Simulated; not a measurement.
All-electron atom: Md+ in [Rn] 5f13 7s1. All-electron calculation, Dirac Kohn-Sham, PBE, spin-unpolarised, spherical densities, point nucleus; open shells fill j = l - 1/2 first. Program: a radial shooting solver on a logarithmic mesh with Libxc functionals.

Radial electron density D(r) = 4 pi r^2 rho(r):

r (bohr),D(r) (e/bohr)
0.0005824,20.97
0.0006835,25.49
0.0008021,30.87
0.0009338,36.90
0.001096,44.30
0.001286,52.87
0.001509,62.69
0.001771,73.74
0.002078,85.94
0.002439,99.08
0.002862,112.8
0.003332,125.9
0.00391,139.0
0.004588,150.6
0.005384,159.7
0.006319,165.2
0.007415,166.7
0.008701,164.1
0.01021,158.1
0.01189,151.1
0.01395,145.1
0.01637,143.6
0.01921,149.1
0.02254,161.8
0.02646,178.7
0.03105,193.8
0.03643,200.1
0.04241,194.6
0.04977,179.8
0.05841,166.0
0.06854,164.5
0.08044,178.1
0.09439,195.0
0.1108,196.4
0.13,174.6
0.1513,145.5
0.1776,129.9
0.2084,137.6
0.2446,149.1
0.287,139.0
0.3368,105.9
0.3952,72.23
0.4638,55.85
0.54,53.47
0.6336,51.76
0.7436,44.43
0.8726,34.34
1.024,25.55
1.202,18.85
1.41,13.36
1.655,8.693
1.927,5.244
2.261,2.824
2.653,1.468
3.113,0.7902
3.654,0.4463
4.288,0.2446
5.032,0.1175
5.905,0.04571
6.874,0.01442
8.067,0.003083
9.466,0.0004485

D(r) has 4 maxima, at r = 0.00724, 0.0364, 0.104, 0.251 bohr, and minima at 0.0157, 0.0643, 0.180 bohr, inside which lie 2.13, 10.76, 30.26 electrons.

The run behind this took 0.3 s on one thread (processor not recorded).
